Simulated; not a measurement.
# Molecular dynamics of ClH5O4Si

The input (input.yaml):

```yaml
crystal:
  periodic: [false, false, false]
  atoms:
    - { symbol: Si, position_ang: [0.077885, 0.103359, -0.021033] }
    - { symbol: Cl, position_ang: [-1.229306, 0.283692, 1.95177] }
    - { symbol: O, position_ang: [1.532721, 0.08778, -0.904073] }
    - { symbol: H, position_ang: [1.659098, -0.776631, -1.336425] }
    - { symbol: O, position_ang: [-0.928234, 1.067842, -0.929127] }
    - { symbol: H, position_ang: [-1.746391, 1.283476, -0.441702] }
    - { symbol: O, position_ang: [-0.107856, -1.56889, 0.043181] }
    - { symbol: H, position_ang: [-0.813476, -1.826233, 0.667842] }
    - { symbol: O, position_ang: [1.143386, 1.330752, 1.102054] }
    - { symbol: H, position_ang: [2.089167, 1.094539, 0.970166] }
    - { symbol: H, position_ang: [0.832903, 1.219514, 2.035748] }
basis:
  gaussian: { orbitals: def2-SVP }
hamiltonian:
  xc: blyp
  dispersion: d4
md:
  timestep: 0.5
  n_steps: 200
  ensemble: nve
  temperature: 100.0
  initial_velocities: maxwell_boltzmann
  seed: 8267
```

Run as:

```bash
$ dft run input.yaml --threads 4 --pin off --max-ram 5120MiB --backend cpu --events-out ev --progress --plain --runs-dir out
```

It starts at the highest image of a converged band, a first-order saddle point between two minima.

Output, in part (step lines, the closing report, with atoms numbered from 0):

```
md step     0: t =     0.00 fs  T =   100.0 K  F+E_penalty+E_count = -28660.39389939 eV  E_kin = 0.116334 eV  conserved = -28660.27756539 eV  (28 SCF iters)
md step     1: t =     0.50 fs  T =    96.3 K  F+E_penalty+E_count = -28660.38952140 eV  E_kin = 0.112081 eV  conserved = -28660.27744050 eV  (30 SCF iters)
md step     2: t =     1.00 fs  T =    86.9 K  F+E_penalty+E_count = -28660.37828074 eV  E_kin = 0.101142 eV  conserved = -28660.27713868 eV  (30 SCF iters)
md step     3: t =     1.50 fs  T =    75.7 K  F+E_penalty+E_count = -28660.36485249 eV  E_kin = 0.088055 eV  conserved = -28660.27679715 eV  (30 SCF iters)
md step     4: t =     2.00 fs  T =    67.0 K  F+E_penalty+E_count = -28660.35454238 eV  E_kin = 0.077975 eV  conserved = -28660.27656717 eV  (30 SCF iters)
md step     5: t =     2.50 fs  T =    63.9 K  F+E_penalty+E_count = -28660.35092626 eV  E_kin = 0.074379 eV  conserved = -28660.27654771 eV  (30 SCF iters)
md step     6: t =     3.00 fs  T =    66.7 K  F+E_penalty+E_count = -28660.35431596 eV  E_kin = 0.077577 eV  conserved = -28660.27673860 eV  (30 SCF iters)
md step     7: t =     3.50 fs  T =    72.8 K  F+E_penalty+E_count = -28660.36175097 eV  E_kin = 0.084705 eV  conserved = -28660.27704638 eV  (30 SCF iters)
[... lines left out ...]
Total energy: -28660.69502396 eV, -1053.2611152138 hartree
Atom 0 at     0.288312     0.104873    -0.230075 Å, force     0.057058     0.251877    -0.201867 eV/Å
Atom 1 at    -1.401565     0.380428     2.117781 Å, force    -0.684192     0.011628     0.739959 eV/Å
Atom 2 at     1.589578     0.140236    -1.228834 Å, force     0.511348    -0.663077    -0.734040 eV/Å
Atom 3 at     1.784291    -0.722525    -1.671328 Å, force    -0.127215     0.606122     0.249205 eV/Å
Atom 4 at    -0.941632     1.039402    -0.826943 Å, force     0.263862    -0.208207     0.079560 eV/Å
Atom 5 at    -1.659751     1.124066    -0.159875 Å, force     0.041802     0.019748     0.000803 eV/Å
Atom 6 at     0.042737    -1.482300     0.185541 Å, force    -0.345125     0.095407     0.343456 eV/Å
Atom 7 at    -0.658121    -1.530120     0.890196 Å, force     0.310481    -0.019758    -0.299665 eV/Å
Atom 8 at     1.000407     1.037069     1.150436 Å, force     0.201628    -0.063488    -0.428571 eV/Å
Atom 9 at     1.861233     0.681760     1.462463 Å, force    -0.090730     0.050807     0.022820 eV/Å
Atom 10 at     0.078189     0.903015     1.865425 Å, force    -0.138916    -0.081059     0.228339 eV/Å
Dipole moment:     0.554081    -0.259042     0.043200 e Å
```

The steps, from the saved trajectory:

```csv
time (fs),T (K),potential energy less start (eV),conserved less start (meV/atom)
0.0,100,0.000,0.00
3.0,67,0.040,0.08
6.0,53,0.055,0.07
9.0,70,0.035,0.01
12.0,56,0.052,0.07
15.0,53,0.055,0.07
18.0,62,0.044,0.01
21.0,47,0.063,0.07
24.0,50,0.059,0.07
27.0,63,0.043,0.01
30.0,43,0.067,0.08
33.0,55,0.053,0.07
36.0,89,0.013,0.01
39.0,63,0.044,0.08
42.0,54,0.054,0.07
45.0,75,0.029,0.01
48.0,64,0.042,0.08
51.0,69,0.036,0.06
54.0,78,0.026,0.02
57.0,65,0.042,0.08
60.0,85,0.019,0.06
63.0,101,-0.001,0.02
66.0,83,0.020,0.08
69.0,104,-0.004,0.05
72.0,127,-0.031,0.03
75.0,116,-0.018,0.08
78.0,135,-0.040,0.04
81.0,148,-0.056,0.04
84.0,160,-0.069,0.08
87.0,198,-0.113,0.03
90.0,212,-0.130,0.05
93.0,234,-0.156,0.08
96.0,297,-0.229,0.03
99.0,336,-0.274,0.05
```

All steps were run. The conserved energy stayed within 0.099 meV per atom of its start (net change 0.031 meV per atom), so the integration is sound. The kinetic energy rose, since the run started high on the potential surface and went downhill. A run of 0.1 ps of so small a system gives no equilibrium averages. The orbitals stay closed-shell, which can raise the energy where a bond breaks towards radicals; this wasn't checked here.

Between its relaxed ends the band would form Si1–O9, Cl2–H11 and break Si1–Cl2, O9–H11. These pairs go: Si1–O9 1.98 → 1.81 Å, Cl2–H11 2.27 → 1.59 Å, Si1–Cl2 2.37 → 2.91 Å, O9–H11 0.99 → 1.17 Å. In the last frame they stand neither as before nor as after the step (other bonds may differ from the relaxed reactants and products). It ends as one piece, ClH5O4Si. Pairs count as bonded within 1.25 times the sum of covalent radii (0.12 Å more for H–H).

Last frame:

```xyz
11
Properties=species:S:1:pos:R:3
Si 0.288 0.105 -0.230
Cl -1.402 0.380 2.118
O 1.590 0.140 -1.229
H 1.784 -0.723 -1.671
O -0.942 1.039 -0.827
H -1.660 1.124 -0.160
O 0.043 -1.482 0.185
H -0.658 -1.530 0.890
O 1.000 1.037 1.150
H 1.861 0.682 1.462
H 0.078 0.903 1.865
```

Run time: 3.7 min on 4 threads of Arm Neoverse V2, on a shared host, peak memory 0.18 GiB.
